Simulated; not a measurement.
Reaction (redistribution): `FB([SiH3])C[SiH3]` + `[CH3][AlH2]` → `F[B]([AlH2])[SiH3]` + `CC[SiH3]`

Isolated molecules relaxed with PBE0-D4/def2-TZVP; ΔE leaves out vibrations. CBS: MP2 limit from def2 TZ/QZ plus the TZ coupled-cluster correction, frozen cores. This one scheme is used for every species. DFT in def2-TZVPP. One conformer a species, not always the lowest.

`FB([SiH3])C[SiH3]`:

```xyz
13

F     1.301   -0.700    1.700
B     0.240   -0.452    0.929
Si   -1.142    0.864    1.657
C     0.170   -1.125   -0.460
Si    0.869    0.055   -1.762
H    -1.728    0.340    2.923
H    -2.250    1.083    0.688
H    -0.511    2.180    1.956
H    -0.861   -1.315   -0.775
H     0.755   -2.049   -0.515
H     2.304    0.329   -1.494
H     0.731   -0.551   -3.111
H     0.124    1.342   -1.735
```

`[CH3][AlH2]`:

Cartesian coordinates in Å:
```
C 0.092 -0.889 -0.047
Al -0.078 1.051 0.065
H 0.369 -1.343 0.908
H -0.872 -1.326 -0.336
H 0.816 -1.203 -0.804
H -0.492 1.750 1.431
H 0.164 1.960 -1.217
```

`F[B]([AlH2])[SiH3]`:

```xyz
9

F    -1.119    1.858   -0.194
B    -0.487    0.686   -0.156
Al   -0.921   -0.821   -1.656
Si    0.884    0.376    1.336
H    -2.066   -1.901   -1.413
H    -0.051   -0.926   -2.986
H     2.219    0.191    0.693
H     0.988    1.449    2.363
H     0.554   -0.913    2.013
```

`CC[SiH3]`:

```xyz
11

C     0.960    0.994   -0.331
C    -0.238    0.109   -0.664
Si   -0.752   -1.013    0.750
H     1.233    1.634   -1.174
H     1.838    0.396   -0.074
H     0.749    1.646    0.521
H    -0.020   -0.519   -1.534
H    -1.102    0.722   -0.943
H    -1.119   -0.204    1.946
H     0.371   -1.914    1.132
H    -1.921   -1.851    0.370
```

CCSD(T)/CBS gives +119.4 kJ/mol.

Question: Another level gave +114.6 kJ/mol. Which?
A. B97M-V/def2-TZVPP
B. BHLYP-D4/def2-TZVPP
C. revPBE-D4/def2-TZVPP
D. BLYP-D4/def2-TZVPP

Answer: D. BLYP-D4 114.6, BHLYP-D4 120.8, revPBE-D4 110.0, B97M-V 127.9 kJ/mol.

Largest T1 diagnostic among the species: 0.015.

Leaving LDA and LC-ωPBE aside and taking each functional with its dispersion term where it has one, the values spread over 17.9 kJ/mol, from revPBE-D4 to B97M-V. LDA lies +8.8 kJ/mol from PBE without D4. At CCSD(T), def2-SVP lies −7.5 kJ/mol from the extrapolated value and def2-TZVPP −0.8 kJ/mol.

CCSD(T)/CBS has its own doubt, a few kJ/mol and more with outer-core shells, so smaller differences from it don't rank the levels.

Wall-clock times of runs on species here (7 to 13 atoms): revPBE-D4/def2-TZVPP single point (4 runs), 1.4 to 2.7 s each; CCSD(T)/def2-SVP single point (4 runs), 0.55 to 7.5 s each; PBE0-D4/def2-TZVPP single point (4 runs), 1.2 to 4.4 s each; LC-wPBE/def2-TZVPP single point (2 runs), 3.1 to 3.7 s each; PBE0-D4/def2-TZVP relaxation (4 runs), 4.3 to 95 s each; PBE0-D4/def2-TZVP vibrational analysis (4 runs), 36 s to 3.5 min each. They ran on 2 to 4 threads of Arm Neoverse V1 (where recorded). Some hosts were shared with other jobs. The program was a development build.
